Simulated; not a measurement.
`CC#[C][Zn][Cl]`. Charge 0, multiplicity 1.

```xyz
8

C     0.970   -0.239    1.444
C     0.170   -0.042    0.254
C    -0.499    0.123   -0.743
Zn   -1.521    0.375   -2.264
Cl   -2.676    0.660   -3.984
H     2.030   -0.329    1.191
H     0.857    0.601    2.133
H     0.670   -1.150    1.968
```

Task: List the harmonic frequencies (cm⁻¹, unscaled) at PBE0-D4/def2-TZVP. (Estimate.)

Result: Computed: 63, 63, 189, 189, 345, 402, 402, 498, 1042, 1042, 1048, 1400, 1464, 1464, 2280, 3049, 3121, 3121.

Task: Is this a minimum?

Result: Yes, all 18 modes are real.

Task: Give the ideal-gas thermochemistry at 298.15 K and 1 bar (rigid rotor, harmonic oscillator; point group C3v, symmetry number 3).

Result: Zero-point energy 126.7 kJ/mol; H(298) − E = 147.3 kJ/mol; entropy 340.0 J/(mol·K), of which translation 170.5, rotation 97.4, vibration 72.1; G(298) − E = 46.0 kJ/mol. Modes under 100 cm⁻¹ are hindered rotations or soft bends, so the harmonic entropy is rough.

Task: And at 400, 500, 600, 800 and 1000 K?

Result: 
| T (K) | H − E (kJ/mol) | S (J/mol/K) | G − E (kJ/mol) |
| --- | --- | --- | --- |
| 400 | 157.6 | 369.5 | 9.8 |
| 500 | 168.7 | 394.2 | -28.4 |
| 600 | 180.7 | 416.1 | -68.9 |
| 800 | 206.8 | 453.6 | -156.0 |
| 1000 | 235.2 | 485.2 | -250.0 |

Task: Rotational constants (cm⁻¹)?

Result: 5.345, 0.0278, 0.0278.

Wall times of runs on this molecule (8 atoms): PBE0-D4/def2-TZVP relaxation, 24 s; PBE0-D4/def2-TZVP vibrational analysis, 1.9 min. They ran on 4 threads of Arm Neoverse V2. The hosts were shared, and the program was a development build.
